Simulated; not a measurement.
Fl, 114 electrons, occupied as [Rn] 5f14 6d10 7s2 7p2 (a chosen configuration; the ground configuration is not known). All-electron calculation, scalar-relativistic Kohn-Sham, exchange-only r2SCAN, spin-polarised, spherical densities, finite nucleus; open shells are filled with parallel spins first (spin-orbit coupling, left out, can overturn this in heavy ions); meta-GGA in the generalised Kohn-Sham scheme; Fermi nuclear charge, rms radius 6.1 fm (estimated from 0.836 A^(1/3) + 0.57 fm). Program: a radial shooting solver on a logarithmic mesh with Libxc functionals.

Unscreened Slater integrals over Kohn-Sham orbitals (hartree). They are taken over the spin-up orbitals.

integral,value
"F0(7p,7p)",0.24921
"F2(7p,7p)",0.13149
"F0(7p,7s)",0.29693
"G1(7p,7s)",0.13443
"F0(7p,6d)",0.31288
"F2(7p,6d)",0.095935
"G1(7p,6d)",0.043116
"G3(7p,6d)",0.033299
"F0(7p,6p)",0.32180
"F2(7p,6p)",0.064899
"G0(7p,6p)",0.0091246
"G2(7p,6p)",0.012601
"F0(7s,7s)",0.40670
"F0(7s,6d)",0.46370
"G2(7s,6d)",0.15419
"F0(7s,6p)",0.49650
"G1(7s,6p)",0.057592
"F0(6d,6d)",0.58087
"F2(6d,6d)",0.30785
"F4(6d,6d)",0.20654
"F0(6d,6p)",0.66418
"F2(6d,6p)",0.32877
"G1(6d,6p)",0.37239
"G3(6d,6p)",0.23510
"F0(6p,6p)",0.80932
"F2(6p,6p)",0.44356

Derived for the open shells (J is the average intra-shell exchange parameter used in DFT+U). 7p: J = F2/5 = 0.02630 hartree.

The run behind this needed 0.3 s of wall time on one thread (processor not recorded).
